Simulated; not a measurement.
C₁₇H₄₀Si₁₇, a nanocrystal cut from wurtzite SiC (hydrogen-capped). The state is a singlet with charge 0. Geometry PBE-D4/def2-SVP, basis def2-SVP.

```xyz
74

C     3.550   -2.576    0.337
Si    3.843   -1.553   -1.223
Si    3.618    1.122    0.319
C     2.902    0.094   -1.124
Si    3.170    1.048   -2.744
C     2.194    2.665   -2.726
Si    1.713   -2.826    0.720
C     0.915   -3.861   -0.664
Si    1.537   -0.113    2.277
C     2.250    1.499    1.570
C     0.820   -1.143    0.842
Si    1.038   -0.203   -0.807
Si   -0.425   -2.871   -1.562
C     0.267   -1.230   -2.223
Si    0.860    2.502    0.749
C     0.141    1.480   -0.691
Si    0.358    2.414   -2.342
Si   -1.104   -0.246   -3.096
C    -0.447    1.407   -3.743
Si   -0.541   -1.378    4.224
C     0.166    0.248    3.538
C    -1.257   -2.381    2.774
Si   -1.046   -1.446    1.139
C    -1.786   -2.445   -0.312
Si   -1.200    1.267    2.699
C    -0.518    2.892    1.993
C    -1.933    0.241    1.268
Si   -1.722    1.169   -0.388
Si   -3.203   -1.485   -1.124
C    -2.448    0.112   -1.807
Si   -1.903    3.886    1.149
C    -2.607    2.841   -0.277
Si   -3.784   -0.050    1.588
C    -4.529   -1.073    0.167
H     4.028   -3.573    0.221
H     4.044   -2.075    1.196
H     5.313   -1.278   -1.425
H     3.371   -2.336   -2.426
H     4.741    0.368    0.992
H     4.213    2.409   -0.201
H     4.645    1.304   -2.935
H     2.713    0.205   -3.911
H     2.641    3.349   -1.974
H     2.286    3.163   -3.716
H     1.580   -3.541    2.045
H     1.693   -4.192   -1.385
H     0.452   -4.778   -0.242
H     2.645   -0.880    2.963
H     2.685    2.098    2.402
H    -0.997   -3.677   -2.705
H     1.057   -1.463   -2.971
H     1.435    3.800    0.228
H    -0.309    3.765   -2.225
H    -1.672   -1.066   -4.230
H     0.289    1.234   -4.556
H    -1.294    1.972   -4.187
H     0.554   -2.153    4.914
H    -1.614   -1.076    5.240
H     0.597    0.842    4.375
H    -0.744   -3.363    2.702
H    -2.334   -2.583    2.946
H    -2.189   -3.399    0.097
H    -2.283    1.577    3.709
H    -0.089    3.496    2.823
H    -3.810   -2.297   -2.244
H    -3.250    0.705   -2.301
H    -1.346    5.186    0.627
H    -2.981    4.206    2.153
H    -2.487    3.382   -1.239
H    -3.693    2.673   -0.126
H    -3.966   -0.762    2.906
H    -4.492    1.276    1.715
H    -4.967   -2.015    0.561
H    -5.356   -0.512   -0.318
```

| run | HOMO (eV) | LUMO (eV) |
| --- | --- | --- |
| A | -7.07 | -0.02 |
| B | -5.94 | -0.79 |
| C | -6.22 | -0.60 |
| D | -9.26 | 1.98 |
| E | -8.28 | 1.20 |

Single mean-field runs in def2-SVP are fitted with def2-universal-jkfit.

Q: The runs used CAM-B3LYP, PBE, PBE0, r2SCAN, ωB97X-V. Estimate which is which.

A: A PBE0 (25 % exact exchange); B PBE (0 % exact exchange); C r2SCAN (0 % exact exchange); D ωB97X-V (range-separated); E CAM-B3LYP (range-separated). Exact exchange lowers occupied and raises empty levels; among semilocal functionals meta-GGAs tend to open the gap a little, and such runs are hard to tell apart. The gap grows from 5.15 eV (PBE) to 11.24 eV (ωB97X-V).

Cost: 5 timed runs behind this (inputs of 74 atoms) needed 7 to 20 s of wall time each (median 9 s), on one NVIDIA H100 GPU, with 4 threads of AMD EPYC 7R13. Among them: PBE-D4/def2-SVP single point, 7 s; wB97X-V/def2-SVP single point, 20 s. Launch command: `dft run in.yaml --threads 4 --pin off --events-out ev --progress --plain --max-ram 46080MiB --backend cuda --devices 0, --max-vram 37GiB`. Each time covers all that its run computed. The hosts and some GPUs were shared, so the times are rough. The program was a development build.
